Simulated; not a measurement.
A set of 12 reactions (redistribution), with CCSD(T)/CBS values in kJ/mol:

| reaction | ΔE |
| --- | --- |
| `C[Si](C)(F)[SeH]` + `[NH2][GaH][AlH2]` → `C[Si](C)(F)[AlH2]` + `[NH2][GaH][SeH]` | 2.2 |
| `[OH][Ta](=[S])([Cl])[Cl]` + `[Cl][Zr]([Cl])([Cl])[I]` → `[S]=[Ta]([Cl])([Cl])[Cl]` + `[OH][Zr]([Cl])([Cl])[I]` | 9.1 |
| `C[CH](C)[Ga]([OH])[SH]` + `F[SiH](F)S` → `[OH][Ga]([SH])[SH]` + `CC(C)[SiH](F)F` | -39.2 |
| `BB[SiH2]F` + `C=CBC[SiH3]` → `F[SiH2]BC[SiH3]` + `BBC=C` | 17.7 |
| `[SiH3][CH2][SnH2][Cl]` + `O[SiH](F)I` → `[Cl][SnH2][I]` + `O[SiH](F)C[SiH3]` | -39.6 |
| `[AlH2][NH][SiH2][GeH3]` + `ClC[SiH2]Br` → `ClC[SiH2][GeH3]` + `[AlH2][NH][SiH2]Br` | -18.6 |
| `FB1B[SiH2]1` + `O[BH][GaH2]` → `[GaH2][B]1B[SiH2]1` + `OBF` | -99.1 |
| `CN(C)B[SiH3]` + `N[AsH]O` → `O[AsH][SiH3]` + `CN(C)BN` | -116.6 |
| `C[SiH2][SiH2]Br` + `[SiH3]OP` → `C[SiH2]OP` + `[SiH3][SiH2]Br` | -8.3 |
| `BN[SiH2]O` + `NC([SiH3])=S` → `NC(=S)[SiH2]O` + `BN[SiH3]` | 5.1 |
| `[F][Ge]([F])([F])[SH]` + `[Cl][GeH2][GeH3]` → `[F][Ge]([F])([SH])[Cl]` + `[F][GeH2][GeH3]` | 14.9 |
| `[SiH3][O][Al]([Cl])[Br]` + `BC[SiH2]F` → `[SiH3][O][AlH][Br]` + `BC[SiH](F)Cl` | 46.1 |

Program: an electronic-structure code. Geometries: PBE0-D4/def2-TZVP. ΔE: electronic, gas phase. CCSD(T)/CBS adds triple-zeta CCSD(T) − MP2 to the extrapolated MP2 energy (def2 sets, frozen cores). This one scheme is used for every species. Functionals use def2-TZVPP. B3LYP here is the variant with VWN-RPA as its local correlation; programs differ in this. def2 core potentials past Kr. For As, Br, Ga, Ge, I, Se, Sn, Ta, Zr outer-core shells are correlated without core-valence functions, which leaves a few kJ/mol of doubt a bond. Scalar relativity is left out up to krypton. One conformer a species, not always the lowest.

(1) Give the mean, mean absolute and largest difference (level minus CCSD(T)/CBS, kJ/mol) for: r2SCAN-D4, PBE0-D4, B3LYP-D4, ωB97X-V, ωB97M-V, B2PLYP, r2SCAN, HF/def2-TZVPP, MP2/def2-TZVPP, HF/def2-QZVPP, MP2/def2-QZVPP, SCS-MP2/def2-QZVPP, MP2/CBS(def2), CCSD/CBS(def2). (Estimate.)

The largest T1 diagnostic in the set is 0.020, for `[OH][Ta](=[S])([Cl])[Cl]` (customary mark 0.02).

CCSD(T)/CBS is a level of theory with its own doubt, and the functionals carry their triple-zeta basis error, so these figures describe this set and don't rank the functionals.

Results:

(1) The program gave:
```tsv
level	mean	mean absolute	largest
r2SCAN-D4	0.0	3.2	9.7
PBE0-D4	-0.6	3.0	10.3
B3LYP-D4	0.2	4.2	21.1
ωB97X-V	-0.5	2.8	12.5
ωB97M-V	-0.3	3.3	12.6
B2PLYP	-0.5	2.5	11.1
r2SCAN	-0.1	3.3	10.1
HF/def2-TZVPP	-3.0	7.4	-19.2
MP2/def2-TZVPP	-1.1	2.9	-11.1
HF/def2-QZVPP	-2.8	7.4	-18.4
MP2/def2-QZVPP	-1.2	2.5	-11.5
SCS-MP2/def2-QZVPP	-0.8	1.8	-5.8
MP2/CBS(def2)	-1.4	2.7	-12.5
CCSD/CBS(def2)	-0.3	1.2	-3.5
```

Wall times of runs on species here (5 to 15 atoms): PBE0-D4/def2-TZVPP single point (48 runs), 1 to 12 s each on 2 to 4 threads, plus one NVIDIA H100 GPU for 3 of the runs; r2SCAN-D4/def2-TZVPP single point (48 runs), 1.8 to 12 s each on 2 to 4 threads, plus one NVIDIA H100 GPU for 3 of the runs; B97M-V/def2-TZVPP single point (37 runs), 2.6 to 21 s each on 2 to 4 threads, plus one NVIDIA H100 GPU for 2 of the runs; MP2/def2-QZVPP single point (47 runs), 4.8 to 54 s each on 2 to 4 threads, plus one NVIDIA H100 GPU for 3 of the runs; CCSD(T)/def2-QZVPP single point, 80 s on 2 threads; PBE0-D4/def2-TZVP vibrational analysis (37 runs), 32 s to 3.6 min each on 2 to 4 threads, plus one NVIDIA H100 GPU for 2 of the runs. They ran on various AMD EPYC, Arm Neoverse and Intel Xeon processors (where recorded). Some hosts and some GPUs were shared, and the program was a development build.
